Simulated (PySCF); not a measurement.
Isomers of C5H10F2OSi and their computed core-level spectra.

Computed, not measured: delta-SCF UKS SCAN, pcX-2 on the ionised atom, pcseg-1 elsewhere, spin-free X2C in PySCF. Geometries: PBE0-D3(BJ)/def2-SVP; isolated species, one conformer each.

Line lists (1s up to Mg, 2p3/2 beyond; areas count atoms within a level, one atom standing for each set equivalent by bonding):
1. C 1s: 290.36 (area 1), 290.56 (area 1), 292.19 (area 1), 292.24 (area 1), 295.51 (area 1) eV; O 1s: 538.38 eV; F 1s: 692.93 (area 1), 693.03 (area 1) eV; Si 2p3/2: 106.64 eV
2. C 1s: 290.30 (area 1), 290.68 (area 1), 291.05 (area 1), 292.70 (area 1), 295.47 (area 1) eV; O 1s: 538.27 eV; F 1s: 693.21 (area 1), 693.32 (area 1) eV; Si 2p3/2: 107.54 eV
3. C 1s: 290.07 (area 2), 292.09 (area 1), 292.41 (area 1), 295.34 (area 1) eV; O 1s: 538.37 eV; F 1s: 693.10 eV; Si 2p3/2: 106.55 eV
4. C 1s: 290.34 (area 1), 290.72 (area 1), 292.33 (area 1), 292.48 (area 1), 294.51 (area 1) eV; O 1s: 538.70 eV; F 1s: 692.36 (area 1), 692.57 (area 1) eV; Si 2p3/2: 106.69 eV
5. C 1s: 290.07 (area 1), 290.26 (area 1), 290.83 (area 1), 292.56 (area 1), 297.11 (area 1) eV; O 1s: 539.24 eV; F 1s: 693.07 (area 1), 693.45 (area 1) eV; Si 2p3/2: 106.34 eV

Structures:
A. `FC(F)[C@@H]1COCC[SiH2]1`
B. `FC(F)O[C@H]1CC[SiH2]C1`
C. `C[C@@H]1C[SiH2][C@H](F)[C@@H](F)O1`
D. `C=CC[C@@H](O[SiH3])C(F)F`
E. `FC(C1(C[SiH2]C1)OC)F`

**Question.** Match each list to its structure.

**Answer.** 
- 1 = A: another candidate has the same counts of sites, so positions decide. C 1s: 290.36 sp3 carbon bound to silicon, 290.56 sp3 carbon bound to silicon, 292.19 sp3 carbon bound to oxygen, 292.24 sp3 carbon bound to oxygen, 295.51 CHF2 carbon; O 1s: 538.38 cyclic ether oxygen; F 1s: 692.93 fluorine of a CF2 group, 693.03 fluorine of a CF2 group; Si 2p3/2: 106.64 SiH2 silicon.
- 2 = D: another candidate has the same counts of sites, so positions decide. C 1s: 290.30 terminal =CH2 carbon, 290.68 alkene CH carbon, 291.05 allylic carbon, 292.70 sp3 carbon bound to oxygen, 295.47 CHF2 carbon; O 1s: 538.27 silyl ether oxygen; F 1s: 693.21 fluorine of a CF2 group, 693.32 fluorine of a CF2 group; Si 2p3/2: 107.54 oxygen-bound silicon.
- 3 = E: no other candidate has these counts of sites. C 1s: 290.07 sp3 carbon bound to silicon (×2), 292.09 methoxy carbon, 292.41 sp3 carbon bound to oxygen, 295.34 CHF2 carbon; O 1s: 538.37 ether oxygen; F 1s: 693.10 fluorine of a CF2 group (×2); Si 2p3/2: 106.55 SiH2 silicon.
- 4 = C: another candidate has the same counts of sites, so positions decide. C 1s: 290.34 sp3 carbon bound to silicon, 290.72 methyl carbon, 292.33 sp3 carbon bound to oxygen, 292.48 sp3 C–F carbon, 294.51 sp3 C–F carbon; O 1s: 538.70 cyclic ether oxygen; F 1s: 692.36 alkyl fluorine, 692.57 alkyl fluorine; Si 2p3/2: 106.69 SiH2 silicon.
- 5 = B: another candidate has the same counts of sites, so positions decide. C 1s: 290.07 sp3 carbon bound to silicon, 290.26 sp3 carbon bound to silicon, 290.83 ring CH2 carbon, 292.56 sp3 carbon bound to oxygen, 297.11 CHF2 carbon; O 1s: 539.24 ether oxygen; F 1s: 693.07 fluorine of a CF2 group, 693.45 fluorine of a CF2 group; Si 2p3/2: 106.34 SiH2 silicon.

The 2p values aren't plain energy differences: one relaxed spin-free 2p hole is combined with a matrix within the shell (ground-state 2p orbital-energy differences and spin–orbit coupling). 2p3/2, the mean of its two sublevels, lies a third of the splitting below the shell's mean and 2p1/2 two thirds above it; the statistical areas are 2:1.

Run times: 5 timed runs behind this (inputs of 19 atoms) took 2.4 to 8.4 min of wall time each (median 6 min), on one thread of various Arm Neoverse and Intel Xeon processors. The hosts were shared with other jobs.
